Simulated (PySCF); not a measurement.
Input for PySCF:
```python
from pyscf import gto, scf, cc

mol = gto.M(
    atom='''
C     1.62216522   -0.45922490   -0.84338670
Si    0.38337537   -1.73916323   -0.31350314
C    -1.39476091   -1.20510418   -0.39493616
Si   -1.70957620    0.42269355    0.65805185
C    -0.40501302    1.68179612    0.07252196
Si    1.43455159    1.20002109    0.19069345
H     1.48411146   -0.19569501   -1.89219992
H     2.65054294   -0.80756342   -0.74599574
H     0.78599762   -2.98280475    0.32664587
H    -1.68606132   -0.97946169   -1.42097005
H    -2.07939048   -1.97695212   -0.04291549
H    -1.48520936    0.03871938    2.05370406
H    -3.08123531    0.84201252    0.38307377
H    -0.62797222    1.96414769   -0.95780627
H    -0.54359001    2.59192526    0.65401293
H     1.80297095    0.85166124    1.56493299
H     2.32857740    2.17948881   -0.42106704
''',
    basis='sto-3g',
    charge=1,
    verbose=4,
)

mf = scf.RHF(mol)
mf.kernel()

mycc = cc.CCSD(mf)
mycc.level_shift = 0.2
mycc.kernel()
print('E(CCSD) = %.10f' % mycc.e_tot)
```

### Question
Give the T1 diagnostic at the level CCSD/STO-3G (PySCF).

### Answer
0.007

### Question
Estimate the SCF-reference Mulliken (on the basis functions themselves) charges in atom order that CCSD/STO-3G returns for this input.

### Answer
C1 -0.46, Si2 0.95, C3 -0.46, Si4 0.75, C5 -0.47, Si6 0.75, H7 0.09, H8 0.09, H9 -0.05, H10 0.09, H11 0.09, H12 -0.14, H13 -0.11, H14 0.06, H15 0.07, H16 -0.14, H17 -0.11

### Question
What MP2 correlation energy does CCSD/STO-3G give?

### Answer
-0.2899 Eh

### Question
Give the coupled-cluster correlation energy (without the perturbative part) at the level CCSD/STO-3G.

### Answer
-0.3724 Eh
